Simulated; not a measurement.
Basis-set extrapolation for `C#C[SiH](OC)OC` (PBE0-D4/def2-TZVP geometry, frozen core, the Gaussian-basis code of the program). Multiplicity 1, RHF reference.

```
                      def2-TZVPP   def2-QZVPP
                 HF  -594.956279  -594.980242
    MP2 correlation    -1.231354    -1.320349
CCSD(T) correlation    -1.328903      not run
```

Energies in hartree. Use E(X) = E(∞) + A·exp(−7.88·√X) for Hartree–Fock and E(X) = E(∞) + B·X^(−2.97) for correlation, with X = 3 and 4, and add CCSD(T) minus MP2 of the smaller set to the MP2 limit.

Problem. What is the CCSD(T) energy at the basis-set limit?

Solution. HF limit: -594.980242 + (-0.023963) × 0.13774 = -594.98354. MP2 limit: -1.320349 + (-0.088995) × 0.74074 = -1.38627. Higher-order term: -1.328903 − (-1.231354) = -0.09755. Total: -596.46736 hartree, 4.96 eV below CCSD(T)/def2-TZVPP.

Wall-clock time of a run on this molecule: PBE0-D4/def2-TZVP relaxation, 39 s. It ran on one NVIDIA H100 GPU, with 2 threads of AMD EPYC 7R13. Shared host and GPU; development build.
